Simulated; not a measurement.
A set of 12 reactions (substitution), with CCSD(T)/CBS values in kJ/mol:

```csv
reaction,ΔE
`CO/C(O)=C\C(=O)C(C)C` + `OB(O)[TeH]` → `CC(C)[Te]B(O)O` + `CO/C(O)=C/C=O`,-10.4
`C/C=C/[SiH2]N` + `O=C(O)O` → `COC(=O)O` + `C=C[SiH2]N`,58.7
`CC1CBC1` + `OB(O)S` → `COB(O)S` + `B1CCC1`,53.7
`OC(O)(F)Br` + HI → `OC(O)(Br)I` + H–F,12.9
`CCC(C)(O)CC` + `[OH][Ti]([F])([F])[F]` → `CC[O][Ti]([F])([F])[F]` + `CCC(C)O`,33.3
`OCOC(F)F` + `NCS` → `NCSCO` + `OC(F)F`,-32.2
`CC[CH2][AlH2]` + `NB(O)O[SiH3]` → `COB(N)O[SiH3]` + `C[CH2][AlH2]`,56.5
`C/C=C/[SiH2]N` + `[NH2][AlH2]` → `C/C=C\[NH][AlH2]` + `N[SiH3]`,56.8
`FCCC(F)(F)F` + `C=C(O)O` → `C=C(O)OCF` + `CC(F)(F)F`,18.7
`CC[CH2][AlH2]` + `[CH3][SbH][OH]` → `CC[O][SbH][CH3]` + `[CH3][AlH2]`,25.0
`FCCC(F)(F)F` + `OB(Cl)Cl` → `FC(F)(F)OB(Cl)Cl` + `CCF`,39.0
`CC(C)O[Si]N` + H₂S → `CC(C)S` + `N[Si]O`,-17.8
```

Computed with an electronic-structure code on PBE0-D4/def2-TZVP structures; ΔE is electronic, products minus reactants. CBS: MP2 limit from def2 TZ/QZ plus the TZ coupled-cluster correction, frozen cores. This one scheme is used for every species. Double bonds are as drawn, so ΔE can hold a change between cis and trans. DFT in def2-TZVPP. B3LYP here is the variant with VWN-RPA as its local correlation; programs differ in this. Elements past krypton have def2 core potentials. For Br, I, Sb, Te, Ti outer-core shells are correlated without core-valence functions, which leaves a few kJ/mol of doubt a bond. Scalar relativity is left out up to krypton. One conformer a species, not always the lowest.

Task: Give the mean, mean absolute and largest difference (level minus CCSD(T)/CBS, kJ/mol) for: PBE-D4, r2SCAN-D4, B3LYP-D4, ωB97X-V, ωB97M-V, PBE, r2SCAN, B3LYP, HF/def2-TZVPP, MP2/def2-TZVPP, CCSD(T)/def2-TZVPP, SCS-MP2/def2-QZVPP, HF/CBS(def2), CCSD/CBS(def2). (Best estimate.)

Result: the program gave:
```json
{"level": "PBE-D4", "mean": "-2.8", "mean absolute": "5.6", "largest": "-12.7"}
{"level": "r2SCAN-D4", "mean": "-0.2", "mean absolute": "6.7", "largest": "22.0"}
{"level": "B3LYP-D4", "mean": "-2.8", "mean absolute": "7.0", "largest": "13.8"}
{"level": "ωB97X-V", "mean": "1.2", "mean absolute": "7.2", "largest": "27.4"}
{"level": "ωB97M-V", "mean": "2.0", "mean absolute": "5.1", "largest": "23.7"}
{"level": "PBE", "mean": "-2.5", "mean absolute": "6.2", "largest": "-17.0"}
{"level": "r2SCAN", "mean": "-0.4", "mean absolute": "6.6", "largest": "23.4"}
{"level": "B3LYP", "mean": "-2.2", "mean absolute": "8.5", "largest": "26.0"}
{"level": "HF/def2-TZVPP", "mean": "2.2", "mean absolute": "14.4", "largest": "56.2"}
{"level": "MP2/def2-TZVPP", "mean": "-0.4", "mean absolute": "2.6", "largest": "5.0"}
{"level": "CCSD(T)/def2-TZVPP", "mean": "0.8", "mean absolute": "4.1", "largest": "14.2"}
{"level": "SCS-MP2/def2-QZVPP", "mean": "-1.0", "mean absolute": "1.3", "largest": "-3.7"}
{"level": "HF/CBS(def2)", "mean": "1.9", "mean absolute": "14.3", "largest": "54.7"}
{"level": "CCSD/CBS(def2)", "mean": "1.3", "mean absolute": "1.5", "largest": "7.4"}
```

The largest T1 diagnostic in the set is 0.023, for `[OH][Ti]([F])([F])[F]` (customary mark 0.02).

CCSD(T)/CBS is a level of theory with its own doubt, and the functionals carry their triple-zeta basis error, so these figures describe this set and don't rank the functionals.

Wall times of runs on species here (2 to 22 atoms): PBE0-D4/def2-TZVPP single point (45 runs), 0.15 to 6.5 s each on 2 to 4 threads, plus one NVIDIA H100 GPU for 6 of the runs; B3LYP-D4/def2-TZVPP single point (45 runs), 0.25 to 11 s each on 2 to 4 threads, plus one NVIDIA H100 GPU for 6 of the runs; B97M-V/def2-TZVPP single point (39 runs), 0.45 to 21 s each on 2 to 4 threads, plus one NVIDIA H100 GPU for 4 of the runs; CCSD(T)/def2-QZVPP single point (9 runs), 0.75 s to 6.2 min each on 2 to 4 threads, plus one NVIDIA H100 GPU for 3 of the runs; PBE0-D4/def2-TZVP relaxation (45 runs), 0.6 to 68 s each on 2 to 4 threads, plus one NVIDIA H100 GPU for 7 of the runs; PBE0-D4/def2-TZVP vibrational analysis (37 runs), 1.2 s to 6.3 min each on 2 to 4 threads, plus one NVIDIA H100 GPU for 2 of the runs. They ran on various AMD EPYC, Arm Neoverse and Intel Xeon processors (where recorded). Some hosts and some GPUs were shared, so the times are rough. The program was a development build.
